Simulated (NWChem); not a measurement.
System: AlH4SCl; SMILES of its parts S.[AlH2][Cl]

```xyz
7

Al    -1.0797    -0.2893     0.0000
H     -1.7927    -0.0481     1.4095
H     -1.7927    -0.0481    -1.4095
Cl     0.5614    -1.6888     0.0000
S      0.3551     1.8578     0.0000
H      1.1978     1.4213     0.9802
H      1.1978     1.4213    -0.9802
```
Atoms are numbered in this order, from 1.

All runs: NWChem. Structure relaxed at the PBE-D3(BJ)/def2-SVP level. Ions are spin-unrestricted doublets at the neutral geometry; other ion states weren't tried.

For level CAM-B3LYP/def2-SVP:

* **−ε(HOMO) (eV)**: 9.13

Question: How do the values read with level PBE0/def2-SVP instead?

Answer: The −ε(HOMO) (eV) comes out as 7.82.
